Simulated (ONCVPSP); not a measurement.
## potassium ONCV: all-electron and pseudo phase curves

ONCVPSP 4.0.1 input, shortened (lines: element, Z, core and valence counts, functional; n l f; lmax; l rc ep ncon nbas qcut; lloc lpopt rc5 dvloc0; l nproj debl; icmod fcfact rcfact), PBEsol, scalar-relativistic:

```
  K 19.00    5    1  -116133      upf
    1    0    2.00
    2    0    2.00
    2    1    6.00
    3    0    2.00
    3    1    6.00
    4    0    1.00
    3
    0    3.05    0.00    4    7    2.60
    1    2.95    0.40    5    9    2.50
    2    3.00    0.14    5    8    3.70
    3    2.60    0.05    4    7    3.70
    4    5    1.90    2.00
    0    1    2.20
    1    2    3.30
    2    2    3.80
    3    1    2.40
    3    1.75    1.70
```

The phase is arctan(r·R′/R) of the radial function R(r), unwrapped; energies in Ha, scanned from -2 to 5 Ha. A pole is an energy at which the radial function vanishes at the test radius. The pseudo phase is shifted by a multiple of π to meet the all-electron one at the reference energy, and phase errors are pseudo minus all-electron; the curves can meet again beyond the range given. Levels narrower than the energy grid can be missing from the lists of poles.

Problem. For each channel, where are the poles, and over which energies does the pseudopotential scatter like the atom?

Solution.

```
channel  radius (bohr)  reference energy (Ha)  poles, all-electron     poles, pseudo  unbroken range about the reference energy with phases within 0.05 rad  phase error 1 Ha above the reference energy (rad)
      s           3.10                  -0.08    -1.28, 1.02, 4.20  0.28, 1.20, 3.61                                                            -1.0 to 0.1                                             -3.087
      p           2.99                   0.40    -0.64, 1.55, 4.93        1.30, 4.12                                                             0.2 to 1.2                                             -0.061
      d           3.05                   0.14     0.30, 2.00, 4.95        0.38, 4.42                                                             0.1 to 0.3                                             +2.482
      f           2.64                   0.05                 2.25              2.34                                                              below 2.8                                             +0.011
```

Note: no bound ghost flagged; GHOST(+) flagged for s at 8.4 eV, p at 116.5 eV, d at 282.9 eV.

Phases in the f channel:

```json
{"E (Ha)": "-1.98", "all-electron": "1.371", "pseudo": "1.371"}
{"E (Ha)": "-1.80", "all-electron": "1.362", "pseudo": "1.362"}
{"E (Ha)": "-1.62", "all-electron": "1.353", "pseudo": "1.353"}
{"E (Ha)": "-1.44", "all-electron": "1.341", "pseudo": "1.341"}
{"E (Ha)": "-1.26", "all-electron": "1.329", "pseudo": "1.329"}
{"E (Ha)": "-1.08", "all-electron": "1.314", "pseudo": "1.314"}
{"E (Ha)": "-0.90", "all-electron": "1.296", "pseudo": "1.296"}
{"E (Ha)": "-0.72", "all-electron": "1.274", "pseudo": "1.274"}
{"E (Ha)": "-0.54", "all-electron": "1.248", "pseudo": "1.248"}
{"E (Ha)": "-0.36", "all-electron": "1.214", "pseudo": "1.214"}
{"E (Ha)": "-0.18", "all-electron": "1.171", "pseudo": "1.171"}
{"E (Ha)": "0.00", "all-electron": "1.110", "pseudo": "1.110"}
{"E (Ha)": "0.18", "all-electron": "1.022", "pseudo": "1.022"}
{"E (Ha)": "0.36", "all-electron": "0.884", "pseudo": "0.884"}
{"E (Ha)": "0.54", "all-electron": "0.646", "pseudo": "0.647"}
{"E (Ha)": "0.72", "all-electron": "0.221", "pseudo": "0.226"}
{"E (Ha)": "0.90", "all-electron": "-0.372", "pseudo": "-0.362"}
{"E (Ha)": "1.08", "all-electron": "-0.845", "pseudo": "-0.834"}
{"E (Ha)": "1.26", "all-electron": "-1.117", "pseudo": "-1.107"}
{"E (Ha)": "1.44", "all-electron": "-1.275", "pseudo": "-1.264"}
{"E (Ha)": "1.62", "all-electron": "-1.376", "pseudo": "-1.365"}
{"E (Ha)": "1.80", "all-electron": "-1.448", "pseudo": "-1.435"}
{"E (Ha)": "1.98", "all-electron": "-1.503", "pseudo": "-1.489"}
{"E (Ha)": "2.16", "all-electron": "-1.550", "pseudo": "-1.532"}
{"E (Ha)": "2.34", "all-electron": "-1.593", "pseudo": "-1.571"}
{"E (Ha)": "2.52", "all-electron": "-1.637", "pseudo": "-1.606"}
{"E (Ha)": "2.70", "all-electron": "-1.685", "pseudo": "-1.642"}
{"E (Ha)": "2.88", "all-electron": "-1.746", "pseudo": "-1.681"}
{"E (Ha)": "3.06", "all-electron": "-1.835", "pseudo": "-1.726"}
{"E (Ha)": "3.24", "all-electron": "-1.992", "pseudo": "-1.784"}
{"E (Ha)": "3.42", "all-electron": "-2.361", "pseudo": "-1.867"}
{"E (Ha)": "3.60", "all-electron": "-3.292", "pseudo": "-2.006"}
{"E (Ha)": "3.78", "all-electron": "-4.048", "pseudo": "-2.282"}
{"E (Ha)": "3.96", "all-electron": "-4.325", "pseudo": "-2.913"}
{"E (Ha)": "4.14", "all-electron": "-4.451", "pseudo": "-3.733"}
{"E (Ha)": "4.32", "all-electron": "-4.523", "pseudo": "-4.149"}
{"E (Ha)": "4.50", "all-electron": "-4.570", "pseudo": "-4.336"}
{"E (Ha)": "4.68", "all-electron": "-4.605", "pseudo": "-4.438"}
{"E (Ha)": "4.86", "all-electron": "-4.632", "pseudo": "-4.501"}
```

The ONCVPSP run behind this needed 3.4 s of wall time on one thread (processor not recorded).
